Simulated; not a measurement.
Geometry (Å), basis def2-TZVPD:
```xyz
3

Se     0.04636     0.01112     0.51766
F      0.55152     1.05798    -0.93006
F     -0.72665    -1.10000    -1.02556
```

Output of a run of the program:

```
Functional definition: wB97X
integrals: 0.07 GiB planned
831 factors; their error is unknown
integrals: 0.11 GiB planned
186 factors; integrals over basis functions are off by at most 3.9e-5 eV
mean field: 0.60 GiB planned
mean field evaluation 1: about -70778.7373 eV, gradient 5.0e1 eV
mean field evaluation 2: about -70770.4697 eV, gradient 9.2e1 eV
mean field evaluation 4: about -70783.0780 eV, gradient 4.8e0 eV
mean field evaluation 8: about -70783.1107 eV, gradient 6.5e-2 eV
mean field evaluation 16: about -70783.2969 eV, gradient 1.5e-4 eV
mean field -70783.29691633 eV, -2601.2381830331 hartree, gradient 3.1e-5 eV, S^2 0.000000; 0 other end points of the search recorded, 0 dependent functions left out
reference -70783.29687639 eV, -2601.2381815655 hartree; 26, 26 occupied and 111, 111 virtual orbitals, 831 factors
Total energy: -70783.29687639 eV, -2601.2381815655 hartree
```

Problem. Write an input that produces this run.

Solution. Several could match; the one computed here: 
Input:
```yaml
crystal:
  periodic: [false, false, false]
  atoms:
    - {symbol: Se, position_ang: [0.04635993, 0.01112082, 0.51766267]}
    - {symbol: F, position_ang: [0.55151534, 1.05798314, -0.93005860]}
    - {symbol: F, position_ang: [-0.72665283, -1.09999510, -1.02555591]}
basis:
  gaussian:
    orbitals: def2-TZVPD
hamiltonian:
  xc: {name: wB97X}
```
